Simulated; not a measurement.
Values are calculated unless marked as measured or tabulated.
Cr III, 22 electrons, occupied as [Ar] 3d4.

Code: a radial shooting solver on a logarithmic mesh with Libxc functionals. Model: Dirac Kohn-Sham, BP86, spin-unpolarised, spherical densities, point nucleus; open shells fill j = l - 1/2 first.

Energy parts (eV):
| part | energy |
|---|---|
| total | -28574.293 |
| kinetic | 28911.600 |
| electron-nucleus | -67771.313 |
| Hartree | 11605.419 |
| exchange-correlation | -1320.000 |

Orbitals (lengths in bohr, moments of r in powers of bohr; r(90%) holds 90 % of the orbital's charge):
orbital,occ.,eigenvalue (eV),<1/r>,<r^4>,r(90%)
1s1/2,2,-5903.288,23.89,0.00007585,0.113
2s1/2,2,-688.6474,5.068,0.01806,0.455
2p1/2,2,-587.9259,5.008,0.01379,0.424
2p3/2,4,-579.2737,4.932,0.01432,0.428
3s1/2,2,-95.1119,1.575,1.403,1.35
3p1/2,2,-67.1383,1.448,1.985,1.47
3p3/2,4,-66.1045,1.431,2.058,1.48
3d3/2,4,-22.9435,1.087,8.826,2.10
3d5/2,0,-22.8486,1.083,8.942,2.10

The highest occupied level is 3d3/2 at -22.944 eV. For comparison, the ionisation energy in NIST's Atomic Spectra Database is 30.96 eV (measured). In exact Kohn-Sham theory the highest level is minus the ionisation energy, but local and semilocal functionals leave it too shallow, through self-interaction and a potential that decays too fast; potentials with the right tail come closer. The density falls to 0.001 e/bohr^3 at r = 3.12 bohr. Summed over all electrons, <r^2> = 16.72 bohr^2, which gives a Langevin (diamagnetic) susceptibility term of -13.2 x 10^-6 cm^3/mol.

Beside tabulated values, note that spin-unpolarised runs miss the spin-polarisation part of the exchange energy of open shells.

Time and hardware: the run behind this took 0.12 s (wall time) on one thread (processor not recorded).
